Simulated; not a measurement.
All-electron atom: Pu25+ in [Kr] 4d10 4f14 5s2 5p4 5d1 6p2 (not the ground configuration). Method: scalar-relativistic Kohn-Sham, BLYP, spin-unpolarised, spherical densities, point nucleus; computed with a radial shooting solver on a logarithmic mesh with Libxc functionals.

Normalised radial functions P(r) = r R(r), r in bohr:

```
   r/bohr * 5f (the largest magnitude, 1.31, reaches the edge; | marks zero)
0.0009349                             *
 0.001227                             *
 0.001624                             *
 0.002148                             *
 0.002842                             *
 0.003761                             *
 0.004936                             *
 0.006531                             *
 0.008642                             *
  0.01143                             *
  0.01513                             *
  0.01986                             *
  0.02628                             *
  0.03477                             *
    0.046                             |*
  0.06038                             | *
  0.07989                             |   *
   0.1057                             |      *
   0.1399                             |           *
   0.1851                             |               *
   0.2429                             |               *
   0.3214                             |        *
   0.4252                         *   |
   0.5626         *                   |
   0.7444  *                          |
   0.9771       *                     |
    1.293                   *         |
    1.711                           * |
    2.263                             *
    2.995                             *
```

5f (empty): eigenvalue -525.51 eV, 1 radial node at r = 0.393 bohr, <r> = 0.785 bohr, 90 % of the charge inside 1.13 bohr.

Timing: the run behind this took 0.17 s (wall time) on one thread (processor not recorded).
